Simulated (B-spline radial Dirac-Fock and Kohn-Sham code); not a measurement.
# Scattering functions of Po⁸⁺

System: polonium as Po⁸⁺, [Xe] 4f14 5d8.

Method: configuration-average Dirac-Fock orbitals. Computed with an atomic code on a B-spline grid. f₀ is the Fourier transform of the spherical electron density, S the Waller-Hartree incoherent function, and s = sin θ/λ.

```
s (Å⁻¹)      f₀       S
      0  76.000   0.000
   0.05  75.551   0.407
    0.1  74.241   1.553
   0.15  72.180   3.248
    0.2  69.524   5.261
   0.25  66.459   7.392
    0.3  63.169   9.517
   0.35  59.819  11.587
    0.4  56.536  13.597
   0.45  53.412  15.557
    0.5  50.498  17.476
    0.6  45.362  21.174
    0.7  41.066  24.599
    0.8  37.413  27.663
    0.9  34.215  30.353
      1  31.347  32.723
    1.1  28.749  34.855
    1.2  26.398  36.816
    1.4  22.438  40.391
    1.6  19.442  43.623
    1.8  17.273  46.577
      2  15.706  49.270
    2.5  13.062  54.802
      3  10.888  58.728
    3.5   8.905  61.549
      4   7.315  63.705
      5   5.444  66.862
      6   4.570  69.050
```

f₀ starts at the number of electrons, 76, and has fallen to half at s ≈ 0.78 Å⁻¹. The sum of ⟨r²⟩ over the electrons is 24.55 bohr².
